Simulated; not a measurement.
Input:
A basis named .json is the Basis Set Exchange file of that set.

Input:
```yaml
crystal:
  periodic: [false, false, false]
  atoms:
    - {symbol: Zn, position_ang: [-0.00008980, 0.00825935, 0.00149559]}
    - {symbol: O, position_ang: [1.15322027, 0.17235594, -1.33933898]}
    - {symbol: H, position_ang: [1.89052631, 0.76562089, -1.16732344]}
    - {symbol: O, position_ang: [-1.15147916, -0.33250027, 1.31034033]}
    - {symbol: H, position_ang: [-1.90176129, 0.26775330, 1.35444500]}
basis:
  gaussian:
    orbitals: def2-TZVPPD.json
hamiltonian:
  xc: hf
total_charge: 1
magnetization: {spin_polarized: true, initial_magnetization: 1}
```

Question: What final total energy does it print?

Answer: -1928.44680 Eh (HF/def2-TZVPPD). The basis has 181 functions.

This state (charge 1, doublet) is run at the relaxed geometry of the species with charge 0 and multiplicity 1.
